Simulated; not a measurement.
Input:
A basis named .json is the Basis Set Exchange file of that set.

Input:
```yaml
crystal:
  periodic: [false, false, false]
  atoms:
    - {symbol: Si, position_ang: [0.39538432, -0.15858904, 0.00186846]}
    - {symbol: O, position_ang: [0.52764660, 1.36735556, 0.00686924]}
    - {symbol: O, position_ang: [-0.99138382, -1.02312004, -0.00862222]}
    - {symbol: H, position_ang: [-1.82548265, -0.53363761, -0.01213457]}
basis:
  gaussian:
    orbitals: cc-pwCVTZ.json
magnetization: {spin_polarized: true, initial_magnetization: 1}
correlation: {method: ccsd_t, electrons: outside_noble_gas}
```

Problem. Which total energy does the run end on?

Solution. -439.94646 Eh (CCSD(T)/cc-pwCVTZ).
